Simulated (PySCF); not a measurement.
Computed NMR parameters against published values

Geometry:
| atom | x (Å) | y (Å) | z (Å) |
| --- | --- | --- | --- |
| N1 | -2.551 | 0.588 | 0.393 |
| C2 | -1.702 | 0.054 | -0.502 |
| S3 | -2.257 | -0.494 | -1.952 |
| C4 | -0.279 | 0.011 | -0.163 |
| C5 | 0.558 | -0.946 | -0.741 |
| C6 | 1.899 | -0.955 | -0.413 |
| C7 | 2.364 | -0.006 | 0.489 |
| N8 | 1.589 | 0.922 | 1.023 |
| C9 | 0.311 | 0.935 | 0.704 |
| H10 | -2.257 | 0.858 | 1.317 |
| H11 | -3.530 | 0.623 | 0.160 |
| H12 | 0.139 | -1.664 | -1.432 |
| H13 | 2.570 | -1.682 | -0.841 |
| H14 | 3.402 | 0.020 | 0.793 |
| H15 | -0.262 | 1.743 | 1.143 |

Calculated, not measured (PySCF): GIAO PBE0/pcSseg-1 shieldings, geometry from GFN2-xTB. Isolated molecule, no relativistic terms, one computed conformer.

Reference values: estimated from measurements, as parent shift plus tabulated substituent increment (solution, not stated per compound (mostly CDCl3 or CCl4); Pretsch, Buehlmann, Badertscher, Structure Determination of Organic Compounds, 4th ed. (2009)).
| atoms | quantity | reference | computed | computed, scaled |
| --- | --- | --- | --- | --- |
| H15 | δ 1H | 9.27 | 8.91 | 8.50 |
| H14 | δ 1H | 8.85 | 8.99 | 8.57 |
| H12 | δ 1H | 8.29 | 9.01 | 8.59 |
| H13 | δ 1H | 7.49 | 7.50 | 7.17 |

Computed shifts are σ(ref) − σ with the named reference compound (TMS for H and C) calculated as an isolated molecule at the same level. The measured values may be among those fitted. Scaled to experiment by linear calibration (H and C: mostly CDCl3 data, vs TMS): 1H (scatter 0.17 ppm rms, 0.18 ppm with the 4 outliers that the fit left out). Occasional misses reach two or three times the rms, and more in compound classes unlike the fitted ones. H not on carbon is unscaled (vs computed TMS).

Question: How far are the unscaled 1H shifts from the references?

Answer: Mean signed difference +0.13 ppm, mean absolute 0.31 ppm over 4 comparisons; the largest is +0.72 ppm at H12 (hydrogen on an aromatic CH).

Timing: the PBE0/pcSseg-1 NMR shielding run behind this (15 atoms in its input) took 30 s on one thread (processor not recorded).
